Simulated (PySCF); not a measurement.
# Trend along the halogens: MH molecules

HF with double-zeta basis sets in PySCF, for the lowest determinant that a PBE0 search found; no spin–orbit coupling. De refers to high-spin ground-configuration atoms. A positive dipole means M(−)H(+).

```json
{"M": "F", "basis": "def2-SVPD", "reference": "RHF", "state (unpaired electrons)": "singlet (closed shell)", "Re (Å)": "0.900", "ωe (cm⁻¹)": "4480", "De (eV)": "4.26", "μ (D)": "1.93"}
{"M": "Cl", "basis": "aug-cc-pVDZ/aug-cc-pV(D+d)Z", "reference": "RHF", "state (unpaired electrons)": "singlet (closed shell)", "Re (Å)": "1.272", "ωe (cm⁻¹)": "3141", "De (eV)": "3.33", "μ (D)": "1.21"}
{"M": "Br", "basis": "aug-cc-pVDZ/aug-cc-pVDZ-PP", "reference": "RHF", "state (unpaired electrons)": "singlet (closed shell)", "Re (Å)": "1.412", "ωe (cm⁻¹)": "2794", "De (eV)": "2.78", "μ (D)": "0.91"}
{"M": "I", "basis": "x2c-SVPall", "reference": "RHF", "state (unpaired electrons)": "singlet (closed shell)", "Re (Å)": "1.600", "ωe (cm⁻¹)": "2461", "De (eV)": "2.26", "μ (D)": "0.65"}
{"M": "At", "basis": "def2-SVP", "reference": "RHF", "state (unpaired electrons)": "singlet (closed shell)", "Re (Å)": "1.690", "ωe (cm⁻¹)": "2275", "De (eV)": "1.90", "μ (D)": "0.18"}
```

The shortest bond is that of HF (0.900 Å), the longest that of HAt (1.690 Å). HF is bound most strongly (4.26 eV) and HAt least (1.90 eV).

The rows differ in basis set, which adds steps of its own.

Down a group the atoms grow and get heavier, so bonds lengthen and wavenumbers fall; this series shows no clear exception.

Spin–orbit coupling is left out, which matters for elements this heavy, above all for dissociation energies. Where the molecule has an RHF reference, its open-shell atoms are computed with UHF. Hartree–Fock leaves out correlation, which carries a large part of most bond energies and some tenths to 1 eV of ionisation energies.
